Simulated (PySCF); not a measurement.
Trends in electronic spectra. Theory: TDDFT PBE0/def2-SVPD, vertical, gas phase, core orbitals frozen in the response in PySCF. Geometries: GFN2-xTB; one conformer of each isolated species. Triplets are in the Tamm–Dancoff approximation. Ions are computed without counter-ions or solvent.

**Question.** Rank by computed lowest singlet excitation energy, lowest first.
A. `C(CC1(C=C1)CF)=C`
B. `C[C+](CF)C(F)F`
C. `CN[SiH2][SiH2]P`
D. `O=Cc1ccsc1`
E. `C[SiH](C)[Si@H](P)C=O`
F. `FC(F)C=S`
G. `P[Si@]1(CC[SiH2]O1)C`
H. `F[C@@H]1S[C@@H]1F`

**Answer.** F (2.27 eV), E (3.16 eV), D (3.74 eV), B (3.87 eV), C (5.10 eV), H (5.43 eV), A (5.81 eV), G (6.34 eV).

```json
{"SMILES": "FC(F)C=S", "S1 (eV)": "2.27", "first f ≥ 0.01 (nm)": "196", "T1 (eV)": "1.68", "f (S1)": "0.000", "LUMO (eV)": "-3.30", "HOMO (eV)": "-7.44", "S1 mainly": "H→L (100%)"}
{"SMILES": "C[SiH](C)[Si@H](P)C=O", "S1 (eV)": "3.16", "first f ≥ 0.01 (nm)": "279", "T1 (eV)": "2.47", "f (S1)": "0.003", "LUMO (eV)": "-1.78", "HOMO (eV)": "-6.98", "S1 mainly": "H→L (92%)"}
{"SMILES": "O=Cc1ccsc1", "S1 (eV)": "3.74", "first f ≥ 0.01 (nm)": "258", "T1 (eV)": "3.21", "f (S1)": "0.000", "LUMO (eV)": "-1.94", "HOMO (eV)": "-7.49", "S1 mainly": "H-1→L (94%)"}
{"SMILES": "C[C+](CF)C(F)F", "S1 (eV)": "3.87", "first f ≥ 0.01 (nm)": "255", "T1 (eV)": "3.33", "f (S1)": "0.006", "LUMO (eV)": "-10.09", "HOMO (eV)": "-15.54", "S1 mainly": "H→L (98%)"}
{"SMILES": "CN[SiH2][SiH2]P", "S1 (eV)": "5.10", "first f ≥ 0.01 (nm)": "216", "T1 (eV)": "4.86", "f (S1)": "0.002", "LUMO (eV)": "-0.48", "HOMO (eV)": "-6.84", "S1 mainly": "H→L (97%)"}
{"SMILES": "F[C@@H]1S[C@@H]1F", "S1 (eV)": "5.43", "first f ≥ 0.01 (nm)": "181", "T1 (eV)": "4.92", "f (S1)": "0.000", "LUMO (eV)": "-0.51", "HOMO (eV)": "-7.79", "S1 mainly": "H→L (99%)"}
{"SMILES": "C=CCC1(CF)C=C1", "S1 (eV)": "5.81", "first f ≥ 0.01 (nm)": "213", "T1 (eV)": "4.04", "f (S1)": "0.014", "LUMO (eV)": "-0.41", "HOMO (eV)": "-7.23", "S1 mainly": "H→L (90%)"}
{"SMILES": "C[Si@]1(P)CC[SiH2]O1", "S1 (eV)": "6.34", "first f ≥ 0.01 (nm)": "196", "T1 (eV)": "5.62", "f (S1)": "0.016", "LUMO (eV)": "0.16", "HOMO (eV)": "-7.19", "S1 mainly": "H→L (80%)"}
```

H and L stand for HOMO and LUMO.

Mean S1 by what the SMILES shows (count): single bonds only 5.18 eV (4); a double or triple bond but no aromatic ring 3.75 eV (3).

- `FC(F)C=S`: S1 has the pattern of n→π* at C=S.
- `C[SiH](C)[Si@H](P)C=O`: Löwdin shares by element: HOMO oxygen 45%, carbon 19% or more, silicon 13% or more, hydrogen 9% or more; LUMO carbon 36% or more, oxygen 30%, silicon 19% (atoms not listed hold the other 16%).
- `O=Cc1ccsc1`: Löwdin shares by element: HOMO carbon 81% or more (atoms not listed hold the other 19%); LUMO carbon 42% or more, oxygen 18%, sulfur 16% (atoms not listed hold the other 24%).
- `C[C+](CF)C(F)F`: Löwdin shares by element: HOMO fluorine 45% or more, carbon 28% or more (atoms not listed hold the other 27%); LUMO carbon 76% (atoms not listed hold the other 24%).
- `CN[SiH2][SiH2]P`: Löwdin shares by element: HOMO nitrogen 56%, carbon 11%, silicon 11% or more, hydrogen 6% or more (atoms not listed hold the other 16%); LUMO silicon 47%, phosphorus 11%, hydrogen 6% or more (atoms not listed hold the other 35%).
- `F[C@@H]1S[C@@H]1F`: Löwdin shares by element: HOMO sulfur 72%, carbon 17%; LUMO sulfur 56%, carbon 33%.
- `C=CCC1(CF)C=C1`: Löwdin shares by element: HOMO carbon 64% or more (atoms not listed hold the other 36%); LUMO carbon 70% or more, hydrogen 14% or more (atoms not listed hold the other 17%).
- `C[Si@]1(P)CC[SiH2]O1`: Löwdin shares by element: HOMO phosphorus 56%, silicon 13% or more, carbon 8% or more, hydrogen 6% or more (atoms not listed hold the other 17%); LUMO silicon 32%, phosphorus 8%, hydrogen 6% or more (atoms not listed hold the other 53%).

Cost: 8 timed runs behind this (TDDFT PBE0/def2-SVPD; inputs of 7 to 18 atoms) needed 5.7 s to 2.6 min of wall time each (median 38 s), on one thread of various Arm Neoverse and Intel Xeon processors (where recorded). Some hosts were shared with other jobs, which can slow a run.
